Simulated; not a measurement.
Q: All-electron calculation, scalar-relativistic Kohn-Sham, LDA (Slater exchange, VWN5 correlation), spin-polarised, spherical densities, finite nucleus; open shells are filled with parallel spins first (spin-orbit coupling, left out, can overturn this in heavy ions); Fermi nuclear charge, rms radius of each element as measured or else 0.836 A^(1/3) + 0.57 fm. Program: a radial shooting solver on a logarithmic mesh with Libxc functionals. Response by self-consistent Sternheimer equations with the Hartree and adiabatic LDA kernel, the relativistic mass of each level held fixed and spin-orbit coupling left out. For heavy and open-shell atoms this level of theory can miss by tens of per cent. Estimate the static dipole polarisabilities of P3+ ([Ne] 3s2) and Hs+ ([Rn] 5f14 6d5 7s2) and the C6 coefficients of the three pairs.

A: alpha = 6.412 and 27.97 bohr^3; C6 = 15.84 (P3+-P3+), 68.73 (P3+-Hs+), 300.6 (Hs+-Hs+) hartree bohr^6.

Of two timed runs behind this, the shorter took 0.42 s of wall time and the longer 2.8 s, on one thread (processor not recorded).
